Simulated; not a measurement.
All-electron atom: the protactinium ion Pa23+ in [Kr] 4d10 4f14 5s2 5p5 7p1 (not the ground configuration). All-electron calculation, Dirac Kohn-Sham, PBE, spin-unpolarised, spherical densities, finite nucleus; open shells are shared between the two j in proportion to 2j + 1; Fermi nuclear charge, rms radius 5.6995 fm. Program: a radial shooting solver on a logarithmic mesh with Libxc functionals.

Unscreened Slater integrals over Kohn-Sham orbitals (cm^-1). Large and small components are both included.

F0(7p3/2,7p3/2): 105720
F2(7p3/2,7p3/2): 56671
F0(7p3/2,7p1/2): 108100
G2(7p3/2,7p1/2): 55265
F0(7p3/2,5p3/2): 135610
F2(7p3/2,5p3/2): 36314
G0(7p3/2,5p3/2): 4904.6
G2(7p3/2,5p3/2): 7602.8
F0(7p3/2,5p1/2): 137260
G2(7p3/2,5p1/2): 8245.6
F0(7p1/2,7p1/2): 110800
F0(7p1/2,5p3/2): 140880
G2(7p1/2,5p3/2): 7806.5
F0(7p1/2,5p1/2): 142640
G0(7p1/2,5p1/2): 5109.2
F0(5p3/2,5p3/2): 273570
F2(5p3/2,5p3/2): 147700
F0(5p3/2,5p1/2): 284180
G2(5p3/2,5p1/2): 145910
F0(5p1/2,5p1/2): 297010

Run time: the calculation behind this needed 0.11 s (wall time) on one thread (processor not recorded).
